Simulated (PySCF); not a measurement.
Screening by computed properties: pick the candidate that meets the target.

Species are written as SMILES; each is one conformer at its optimised geometry, gas phase, non-relativistic unless stated; the electronic structure was computed with PySCF and density fitting.

The conformers computed, where there is a choice (atom-mapped SMILES and torsion angles):
- `[CH3:1][O:2][c:3]1[cH:4][c:5]([CH3:6])[cH:7][n:8][n:9]1`: C1–O2–C3–C4 180°
- `[CH2:1]=[C:2]1[CH2:3][C@H:4]1[C:5]([F:6])([F:7])[F:8]`: C3–C4–C5–F6 32°
- `[CH3:1][O:2][c:3]1[cH:4][cH:5][n:6][cH:7][p:8]1`: C1–O2–C3–C4 180°
- `[O:1]=[C:2]([F:3])[CH2:4][C:5](=[O:6])[F:7]`: O1–C2–C4–C5 0°, C2–C4–C5–O6 110°
- `[NH2:1][NH:2][CH:3]1[CH2:4][CH2:5]1`: N1–N2–C3–C4 -149°, H–N1–N2–C3 -77°, H–N1–N2–C3 41°
- `[CH3:1][C:2]#[C:3][CH2:4][C:5]([F:6])([F:7])[F:8]`: C3–C4–C5–F6 180°
- `[CH3:1][O:2][c:3]1[n:4][cH:5][cH:6][n:7][c:8]1[CH3:9]`: C1–O2–C3–N4 0°
- `[O:1]=[C:2]([OH:3])[c:4]1[cH:5][n:6][cH:7][n:8]1[SiH3:9]`: O1–C2–C4–C5 180°, H–O3–C2–O1 0°

(1) Wanted: static isotropic polarisability between 50 au and 57 au (CAM-B3LYP/def2-SVPD) and electronic spatial extent ⟨r²⟩ about the centre of nuclear charge below 1000 bohr² (CAM-B3LYP/def2-SVPD), at GFN2-xTB geometries. Which candidate meets both?
A. `C=C1C[C@H]1C(F)(F)F`
B. `C1CC1NN`
C. `COc1ccncp1`
D. `O=C(F)CC(=O)F`
E. `COc1cc(C)cnn1`

(2) Wanted: HOMO energy below -10 eV (CAM-B3LYP/def2-SVPD) and smallest rotational constant above 1.2 GHz (GFN2-xTB), at GFN2-xTB geometries. Which candidate meets both?
A. `CC#CCC(F)(F)F`
B. `COC1=PC=NC=C1`
C. `C=C1C[C@H]1C(F)(F)F`
D. `COc1cc(C)cnn1`
E. `O=C(CC(F)=O)F`

(3) Wanted: dipole moment above 2.2 D (CAM-B3LYP/def2-SVPD) and lowest singlet excitation above 6.6 eV (TDDFT CAM-B3LYP/def2-SVPD), at GFN2-xTB geometries. Which candidate meets both?
A. `NNC1CC1`
B. `FC(F)(F)[C@@H]1CC1=C`
C. `COc1ccncp1`
D. `COc1cc(C)cnn1`
E. `COc1nccnc1C`

(4) Wanted: HOMO–LUMO gap between 7.86 eV and 9 eV (CAM-B3LYP/def2-SVPD) and lowest triplet excitation (Tamm–Dancoff) below 3.5 eV (TDA CAM-B3LYP/def2-SVPD), at GFN2-xTB geometries. Which candidate meets both?
A. `C1(CC1)NN`
B. `O=C(O)c1cncn1[SiH3]`
C. `O=C(CC(F)=O)F`
D. `COC1=PC=NC=C1`
E. `CC#CCC(F)(F)F`
F. `[C@H]1(CC1=C)C(F)(F)F`
G. `COC1=NN=CC(C)=C1`

## Answers

(1) B. Computed values:
```csv
species,static isotropic polarisability,electronic spatial extent ⟨r²⟩ about the centre of nuclear charge
O=C(F)CC(=O)F,42.2 au,746 bohr²
C1CC1NN,52.9 au,457 bohr²
C=C1C[C@H]1C(F)(F)F,60.9 au,891 bohr²
COc1cc(C)cnn1,87.7 au,1273 bohr²
COc1ccncp1,93.0 au,1075 bohr²
```

(2) E. Computed values:
| species | HOMO energy | smallest rotational constant |
| --- | --- | --- |
| O=C(CC(F)=O)F | -11.35 eV | 1.500 GHz |
| C=C1C[C@H]1C(F)(F)F | -9.52 eV | 1.383 GHz |
| CC#CCC(F)(F)F | -9.14 eV | 0.980 GHz |
| COC1=PC=NC=C1 | -8.36 eV | 1.058 GHz |
| COc1cc(C)cnn1 | -8.00 eV | 0.910 GHz |

(3) B. Computed values:
```
             species  dipole moment  lowest singlet excitation
         COc1nccnc1C         1.40 D                    4.62 eV
             NNC1CC1         1.93 D                    6.35 eV
          COc1ccncp1         2.38 D                    4.15 eV
FC(F)(F)[C@@H]1CC1=C         2.71 D                    6.87 eV
       COc1cc(C)cnn1         3.11 D                    3.88 eV
```

(4) G. Computed values:
| species | HOMO–LUMO gap | lowest triplet excitation (Tamm–Dancoff) |
| --- | --- | --- |
| COC1=PC=NC=C1 | 7.81 eV | 3.30 eV |
| COC1=NN=CC(C)=C1 | 7.92 eV | 3.12 eV |
| O=C(O)c1cncn1[SiH3] | 8.17 eV | 3.63 eV |
| C1(CC1)NN | 9.45 eV | 6.15 eV |
| [C@H]1(CC1=C)C(F)(F)F | 10.13 eV | 4.45 eV |
| CC#CCC(F)(F)F | 10.26 eV | 5.53 eV |
| O=C(CC(F)=O)F | 11.19 eV | 5.39 eV |

Cost: 8 timed runs behind this (TDDFT CAM-B3LYP/def2-SVPD; inputs of 9 to 17 atoms) needed 32 s to 2.6 min of wall time each (median 65 s), on one thread of Arm Neoverse N1 (where recorded). Some hosts were shared with other jobs.
